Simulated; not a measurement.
Values are calculated unless marked as measured or tabulated.
Fl, configuration [Rn] 5f14 6d10 7s2 7p2 (a chosen configuration; the ground configuration is not known).

Level of theory: scalar-relativistic Kohn-Sham, exchange-only PBE, spin-polarised, spherical densities, point nucleus; open shells are filled with parallel spins first (spin-orbit coupling, left out, can overturn this in heavy ions) (a radial shooting solver on a logarithmic mesh with Libxc functionals).

Energy parts (eV):
part                   energy
total             -1345015.61
kinetic            1856589.65
electron-nucleus  -3656304.40
Hartree             473799.77
exchange            -19100.63

Orbitals (lengths in bohr, moments of r in powers of bohr; <r^-3> diverges for s and p1/2):
orbital  occ.  eigenvalue (eV)  <r^-3>       <r>   <1/r>
1s up       1        -203917.8       -  0.009354   203.6
1s down     1        -203917.8       -  0.009354   203.6
2s up       1        -41926.69       -   0.03942   47.74
2s down     1        -41926.69       -   0.03942   47.74
2p up       3        -30720.88  127200   0.04060   32.16
2p down     3        -30720.88  127200   0.04060   32.16
3s up       1        -11276.76       -    0.1035   16.76
3s down     1        -11276.76       -    0.1035   16.76
3p up       3        -8303.888   33770    0.1145   12.60
3p down     3        -8303.883   33770    0.1145   12.60
3d up       5        -6636.294    2865    0.1060   11.29
3d down     5        -6636.292    2865    0.1060   11.29
4s up       1        -3250.813       -    0.2208   7.270
4s down     1        -3250.808       -    0.2208   7.270
4p up       3        -2293.408    9883    0.2511   5.740
4p down     3        -2293.402    9883    0.2511   5.740
4d up       5        -1659.594   792.6    0.2595   5.121
4d down     5        -1659.588   792.6    0.2595   5.121
4f up       7        -1080.110   186.0    0.2459   4.754
4f down     7        -1080.104   186.0    0.2459   4.754
5s up       1        -859.7922       -    0.4346   3.438
5s down     1        -859.7821       -    0.4346   3.438
5p up       3        -540.7907    2863    0.5084   2.749
5p down     3        -540.7815    2863    0.5084   2.750
5d up       5        -308.4101   204.1    0.5721   2.351
5d down     5        -308.3967   204.1    0.5721   2.351
6s up       1        -163.7459       -    0.8772   1.577
6s down     1        -163.7177       -    0.8773   1.577
5f up       7         -96.9599   35.79    0.6729   1.924
5f down     7         -96.9412   35.79    0.6729   1.924
6p up       3         -76.2432   598.5     1.106   1.194
6p down     3         -76.2276   598.6     1.106   1.195
6d up       5         -16.1062   25.74     1.559  0.8322
6d down     5         -15.8593   26.28     1.541  0.8404
7s up       1         -15.2207       -     2.176  0.5895
7s down     1         -14.4079       -     2.140  0.6010
7p up       2          -3.1779   36.56     3.712  0.3389

The highest occupied level is 7p up at -3.178 eV. Summed over all electrons, <r^2> = 96.04 bohr^2, which gives a Langevin (diamagnetic) susceptibility term of -76.1 x 10^-6 cm^3/mol.

Time and hardware: the run behind this took 0.49 s (wall time) on one thread (processor not recorded).
